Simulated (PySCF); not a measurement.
## Finite-field polarisability of Xe²⁺ (xenon, charge +2)

[Kr] 4d10 5s2 5p4, high-spin 3P determinant. Calculation: PySCF 2.14, in ANO-RCC-VTZP (7s6p4d2f1g, 68 functions); the spin-free X2C one-electron Hamiltonian (Gaussian nucleus). Frozen: [Kr] 4d10. Energy changes in a uniform field (μhartree):

```csv
axis,F (au),HF,MP2,CCSD,CCSD(T)
x,0.0042,-99.726,-99.013,-98.877,-98.800
x,0.0084,-398.908,-396.057,-395.514,-395.207
y,0.0043,-102.047,-101.659,-101.321,-101.302
y,0.0086,-408.204,-406.648,-405.296,-405.222
```

By symmetry the remaining axis equals x.

Problem. Derive α along x at CCSD(T) from the two fields.

Solution. With ΔE = −αF²/2 − γF⁴/24, α = −(16 ΔE(F) − ΔE(2F))/(6F²) = 11.20 bohr³.

Problem. And the mean polarisability at each level?

Solution. The components xx, yy, zz at CCSD(T) are 11.20, 10.96, 11.20, the third axis being equal by symmetry to one of the two computed. Means: HF 11.22, MP2 11.15, CCSD 11.13, CCSD(T) 11.12 bohr³.

The basis has no added diffuse functions, which lowers α.
